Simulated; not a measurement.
Reaction (formal exchange of groups at the Sn–C bond): `C[CH]([SiH3])[SnH3]` + `C[SiH2]F` → `C[SiH](F)[SnH3]` + `CC[SiH3]`

Gas-phase electronic energies from the program, PBE0-D4/def2-TZVP geometries. CBS: MP2 limit from def2 TZ/QZ plus the TZ coupled-cluster correction, frozen cores. DFT in def2-TZVPP. B3LYP here is the variant with VWN-RPA as its local correlation; programs differ in this. def2 core potentials past Kr. For Sn outer-core shells are correlated without core-valence functions, which leaves a few kJ/mol of doubt a bond.

`C[CH]([SiH3])[SnH3]`:

```xyz
14

C    -1.232   -0.571    0.896
C    -0.453    0.031   -0.276
Si    0.625   -1.228   -1.139
Sn    0.709    1.733    0.370
H    -1.869   -1.400    0.569
H    -1.880    0.164    1.382
H    -0.560   -0.969    1.663
H    -1.147    0.436   -1.021
H    -0.184   -2.384   -1.623
H     1.653   -1.750   -0.196
H     1.322   -0.615   -2.304
H     1.426    2.529   -0.961
H     1.927    1.212    1.451
H    -0.338    2.812    1.187
```

`C[SiH2]F`:

Z-matrix (Å, degrees):
```
C
Si 1 1.853
H 1 1.094 2 110.1
H 1 1.092 2 111.0 3 -119.6
H 1 1.092 2 111.1 3 119.7
F 2 1.604 1 109.4 3 179.8
H 2 1.485 1 111.5 3 61.3
H 2 1.485 1 111.5 3 -61.7
```

`C[SiH](F)[SnH3]`:

Z-matrix (Å, degrees):
```
C
Si 1 1.859
H 1 1.092 2 111.4
H 1 1.093 2 110.7 3 120.9
H 1 1.094 2 109.8 3 -119.8
F 2 1.610 1 108.8 3 -62.4
Sn 2 2.571 1 112.5 3 57.3
H 2 1.489 1 110.2 3 -179.0
H 7 1.707 2 111.9 1 -177.4
H 7 1.709 2 111.1 1 -56.4
H 7 1.711 2 110.0 1 62.6
```

`CC[SiH3]`:

Cartesian coordinates in Å:
```
C -0.683 1.162 0.448
C 0.562 0.436 -0.051
Si 0.276 -1.387 -0.390
H -0.484 2.220 0.636
H -1.052 0.727 1.380
H -1.496 1.106 -0.281
H 1.375 0.523 0.679
H 0.933 0.899 -0.972
H -0.781 -1.562 -1.425
H -0.173 -2.081 0.849
H 1.522 -2.044 -0.873
```

| level | ΔE (kJ/mol) | difference from CCSD(T)/CBS |
| --- | --- | --- |
| PBE-D4 | -44.8 | -16.6 |
| r2SCAN-D4 | -40.1 | -11.9 |
| PBE0-D4 | -43.0 | -14.8 |
| B3LYP-D4 | -38.7 | -10.5 |
| ωB97X-V | -35.8 | -7.6 |
| ωB97M-V | -34.4 | -6.2 |
| B2PLYP | -35.7 | -7.5 |
| PBE | -48.5 | -20.3 |
| r2SCAN | -41.0 | -12.8 |
| PBE0 | -46.2 | -18.0 |
| B3LYP | -44.8 | -16.6 |
| HF/def2-TZVPP | -37.9 | -9.7 |
| MP2/def2-TZVPP | -20.5 | 7.7 |
| SCS-MP2/def2-TZVPP | -21.8 | 6.4 |
| CCSD/def2-TZVPP | -29.0 | -0.8 |
| CCSD(T)/def2-TZVPP | -26.7 | 1.5 |
| HF/def2-QZVPP | -37.3 | -9.1 |
| MP2/def2-QZVPP | -21.2 | 7.0 |
| SCS-MP2/def2-QZVPP | -22.6 | 5.6 |
| HF/CBS(def2) | -37.2 | -9.0 |
| MP2/CBS(def2) | -22.0 | 6.2 |
| CCSD/CBS(def2) | -30.4 | -2.2 |
| CCSD(T)/CBS | -28.2 | 0 |

Largest T1 diagnostic among the species: 0.013.

The D4 term adds +6.1 kJ/mol with B3LYP and +3.2 kJ/mol with PBE0; it sums over pairs of atoms, weighted by their polarisabilities, and B3LYP, whose exchange is more repulsive, gets the larger term. In def2-TZVPP, CCSD(T) changes the Hartree–Fock value by +11.2 kJ/mol (the triples alone add +2.3 kJ/mol) and MP2 changes it by +17.4 kJ/mol.

CCSD(T)/CBS has its own doubt, a few kJ/mol and more with outer-core shells, so smaller differences from it don't rank the levels.

Wall-clock times of runs on species here (8 to 14 atoms): PBE-D4/def2-TZVPP single point (4 runs), 1.8 to 3.8 s each on 2 to 4 threads, plus one NVIDIA H100 GPU for one of the runs; r2SCAN-D4/def2-TZVPP single point (4 runs), 3.3 to 5 s each on 2 to 4 threads, plus one NVIDIA H100 GPU for one of the runs; wB97X-V/def2-TZVPP single point (4 runs), 2.5 to 7 s each on 2 to 4 threads, plus one NVIDIA H100 GPU for one of the runs; wB97M-V/def2-TZVPP single point (4 runs), 3.4 to 11 s each on 2 to 4 threads, plus one NVIDIA H100 GPU for one of the runs; PBE0-D4/def2-TZVP relaxation (4 runs), 10 to 27 s each on 2 to 4 threads, plus one NVIDIA H100 GPU for one of the runs; PBE0-D4/def2-TZVP vibrational analysis (2 runs), 59 s to 1.7 min each on 2 threads. They ran on AMD EPYC 7R13 or Arm Neoverse V2 (where recorded). Some hosts and some GPUs were shared with other jobs. The program was a development build.
